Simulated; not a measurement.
All-electron atom: the hassium ion Hs2+ in [Rn] 5f14 6d5 7s1. All-electron calculation, Dirac Kohn-Sham, PBE, spin-unpolarised, spherical densities, finite nucleus; open shells are shared between the two j in proportion to 2j + 1; Fermi nuclear charge, rms radius 5.97 fm (estimated from 0.836 A^(1/3) + 0.57 fm). Program: a radial shooting solver on a logarithmic mesh with Libxc functionals.

Spin-orbit splittings of the eigenvalues, e(l+1/2) - e(l-1/2), with zeta = 2 splitting/(2l+1) and mean radii in bohr:

shell  occ.  splitting (eV)  zeta (eV)  <r> j=l-1/2  <r> j=l+1/2
2p        6            8832       5888      0.03386      0.04655
3p        6            2117       1411       0.1056       0.1282
3d       10           378.3      151.3       0.1095       0.1158
4p        6           594.1      396.0       0.2404       0.2822
4d       10           99.62      39.85       0.2741       0.2855
4f       14           28.84      8.240       0.2655       0.2708
5p        6           164.6      109.7       0.4981       0.5824
5d       10           23.75      9.501       0.6225       0.6490
5f       14           4.494      1.284       0.7926       0.8131
6p        6           30.65      20.43        1.111        1.355
6d        5           2.270     0.9080        1.826        1.943

Time and hardware: the run behind this took 0.26 s on one thread (processor not recorded).
